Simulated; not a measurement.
The numbers below are computed, except where a source is named.
The americium ion Am26+, 69 electrons, occupied as [Xe] 4f14 5d1 (the NIST ground configuration).

Code: a radial shooting solver on a logarithmic mesh with Libxc functionals. Model: Dirac Kohn-Sham, LB94 model potential, spin-unpolarised, spherical densities, finite nucleus; open shells fill j = l - 1/2 first; Fermi nuclear charge, rms radius 5.9048 fm.

Energy parts (hartree):
kinetic: 37785.9832
electron-nucleus: -76990.8538
Hartree: 9454.8095
(The LB94 potential has no energy functional, so no total or exchange-correlation energy is given.)

Orbitals (lengths in bohr, moments of r in powers of bohr; <r^-3> diverges for s and p1/2):
orbital  occ.  eigenvalue (hartree)       <r^4>  <r^-3>  small-component weight
1s1/2       2             -4635.929   1.643e-07       -                1.37e-01
2s1/2       2             -898.0821  0.00002187       -                3.26e-02
2p1/2       2             -869.6098  0.00001232       -                3.29e-02
2p3/2       4             -703.2356  0.00002463   39960                2.74e-02
3s1/2       2             -247.9094   0.0007738       -                1.13e-02
3p1/2       2             -234.5613   0.0006494       -                1.13e-02
3p3/2       4             -195.8653    0.001072   10070                9.65e-03
3d3/2       4             -174.3894   0.0006713    1802                9.55e-03
3d5/2       6             -166.6613   0.0007735    1359                9.16e-03
4s1/2       2             -82.27029     0.01529       -                4.16e-03
4p1/2       2             -76.13165     0.01532       -                4.08e-03
4p3/2       4             -65.81376     0.02383    2719                3.45e-03
4d3/2       4             -55.92654     0.02410   464.1                3.26e-03
4d5/2       6             -54.02805     0.02711   340.2                3.11e-03
4f5/2       6             -41.05137     0.02552   87.40                2.80e-03
4f7/2       8             -40.52991     0.02693   81.50                2.74e-03
5s1/2       2             -36.00613      0.2133       -                1.57e-03
5p1/2       2             -33.41901      0.2370       -                1.50e-03
5p3/2       4             -30.37062      0.3400   822.3                1.31e-03
5d3/2       1             -26.33507      0.4243   132.9                1.18e-03
5d5/2       0             -25.79329      0.4628   98.22                1.14e-03

The highest occupied level is 5d3/2 at -716.61 eV. The density falls to 0.001 e/bohr^3 at r = 1.53 bohr. Summed over all electrons, <r^2> = 8.557 bohr^2, which gives a Langevin (diamagnetic) susceptibility term of -6.78 x 10^-6 cm^3/mol. The electron density at the nucleus is 7.893e+06 e/bohr^3. For comparison, the ionisation energy in NIST's Atomic Spectra Database is 711 eV (theoretical). In exact Kohn-Sham theory the highest level is minus the ionisation energy; the functional's error, spin-orbit coupling or QED terms that a run lacks, the filling of open shells and the uncertainty of a tabulated value can all part the two.

Beside tabulated values, note that spin-unpolarised runs miss the spin-polarisation part of the exchange energy of open shells.

Time and hardware: the run behind this took 0.11 s (wall time) on one thread (processor not recorded).
